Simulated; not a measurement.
Results of a calculation; reference values are marked as such.
Co XI, 17 electrons, occupied as [Ne] 3s2 3p5. Level of theory: scalar-relativistic Kohn-Sham, PBE, spin-polarised, spherical densities, finite nucleus; open shells are filled with parallel spins first; Fermi nuclear charge, rms radius 3.7875 fm (a radial shooting solver on a logarithmic mesh with Libxc functionals).

Radial electron density D(r) = 4 pi r^2 rho(r):

r (bohr),D(r) (e/bohr),spin D(r)
0.002081,0.7379,-0.00000643
0.002603,1.113,-0.00000832
0.003283,1.691,-0.00000920
0.004107,2.509,-0.00000578
0.005138,3.681,0.00000998
0.006479,5.396,0.0000605
0.008106,7.668,0.000190
0.01014,10.66,0.000507
0.01269,14.42,0.00124
0.016,19.02,0.00298
0.02002,23.81,0.00665
0.02504,28.30,0.0143
0.03158,31.67,0.0303
0.03951,32.80,0.0597
0.04943,31.50,0.111
0.06185,28.58,0.194
0.07799,26.09,0.314
0.09758,26.65,0.445
0.1221,30.74,0.539
0.154,35.73,0.514
0.1926,36.17,0.326
0.241,29.53,0.0708
0.3015,19.09,0.0170
0.3802,11.74,0.446
0.4756,11.25,1.22
0.595,12.88,1.75
0.7504,10.86,1.52
0.9388,5.845,0.826
1.175,1.886,0.266
1.469,0.3372,0.0476
1.853,0.02641,0.00372
2.318,0.0009121,0.000126

D(r) has 3 maxima, at r = 0.0392, 0.175, 0.609 bohr, and minima at 0.0845, 0.429 bohr, inside which lie 2.10, 10.39 electrons.

Cost: the run behind this took 0.09 s on one thread (processor not recorded).
